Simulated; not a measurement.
HClSi, charge +1, doublet, geometry from GFN2-xTB (a state made from the parent by changing its charge; the spin is typed, not shown lowest).

Input for the program:
Input:
```yaml
crystal:
  periodic: [false, false, false]
  atoms:
    - {symbol: Si, position_ang: [0.86135093, -0.21951955, 0.44274278]}
    - {symbol: H, position_ang: [2.20871354, -0.51186238, -0.05259738]}
    - {symbol: Cl, position_ang: [-0.83927215, 0.21089035, -0.36151774]}
basis:
  gaussian:
    orbitals: 6-31G
total_charge: 1
magnetization: {spin_polarized: true, initial_magnetization: 1}
correlation: {method: ccsd, electrons: all}
```

Task: Give the SCF-reference <S^2> at the level the program with CCSD/6-31G.

Result: 0.757

Task: Predict the number of basis functions from CCSD/6-31G.

Result: 28

Task: Predict the MP2 correlation energy from CCSD/6-31G.

Result: -0.0834 Eh

Task: What is the computed coupled-cluster correlation energy (without the perturbative part) (CCSD/6-31G)?

Result: -0.0988 Eh

Task: What T1 diagnostic does CCSD/6-31G give?

Result: 0.014

Task: What is the computed total energy (CCSD/6-31G)?

Result: -748.6752 Eh
